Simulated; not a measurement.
The neptunium ion Np74+, configuration [Ar] 3d1. Calculated with a radial shooting solver on a logarithmic mesh with Libxc functionals: non-relativistic Kohn-Sham, LDA (Slater exchange, Perdew-Wang correlation), spin-unpolarised, spherical densities, point nucleus; relativity is left out, which matters for an element this heavy.

Normalised radial functions P(r) = r R(r), r in bohr:

```
   r/bohr * 3s, o 3p, + 3d (the largest magnitude, 2.94, reaches the edge; | marks zero, & curves that meet)
0.0005383                             &*
0.0006069                             & *
0.0006788                             & *
0.0007654                             & *
 0.000863                             & *
 0.000973                             &  *
 0.001088                             &  *
 0.001227                             &  *
 0.001384                             &  *
  0.00156                             &   *
 0.001745                             &   *
 0.001967                             &    *
 0.002218                             &    *
 0.002481                             &     *
 0.002797                             +o    *
 0.003154                             +o     *
 0.003556                             +o     *
 0.003977                             +o      *
 0.004485                             +o      *
 0.005056                             + o      *
 0.005701                             + o      *
 0.006377                             + o      *
  0.00719                             +  o      *
 0.008106                             +   o     *
  0.00914                             +   o     *
  0.01022                             +    o   *
  0.01153                             |+    o  *
    0.013                             |+     o*
  0.01454                             |+    * o
  0.01639                             |+   *    o
  0.01848                             | +*       o
  0.02083                             * +          o
   0.0233                          *  |  +          o
  0.02628                       *     |   +          o
  0.02963                    *        |    +          o
   0.0334                 *           |      +        o
  0.03736               *             |       +       o
  0.04212             *               |         +    o
   0.0475             *               |            &
  0.05312              *              |         o    +
   0.0599                *            |     o           +
  0.06753                    *        |o                  +
  0.07614                        o *  |                      +
  0.08517                  o          |  *                     +
  0.09603            o                |          *              +
   0.1083       o                     |                *         +
   0.1221    o                        |                      *  +
   0.1365  o                          |                        +*
    0.154   o                         |                     +    *
   0.1736     o                       |                  +     *
   0.1957         o                   |              +      *
   0.2189             o               |          +     *
   0.2468                  o          |       +   *
   0.2783                      o      |    +  *
   0.3113                         o   |  + *
   0.3509                           o |+*
   0.3957                            o|&
   0.4461                             &
    0.499                             &
   0.5626                             &
   0.6344                             &
   0.7153                             &
      0.8                             &
    0.902                             &
```

3s: eigenvalue -9674.9 eV, 2 radial nodes at r = 0.0208, 0.0803 bohr, <r> = 0.159 bohr, 90 % of the charge inside 0.230 bohr. 3p: eigenvalue -9469.1 eV, 1 radial node at r = 0.0689 bohr, <r> = 0.149 bohr, 90 % of the charge inside 0.220 bohr. 3d: eigenvalue -9139.3 eV, 0 radial nodes, <r> = 0.128 bohr, 90 % of the charge inside 0.194 bohr.

The run behind this took 0.05 s (wall time) on one thread (processor not recorded).
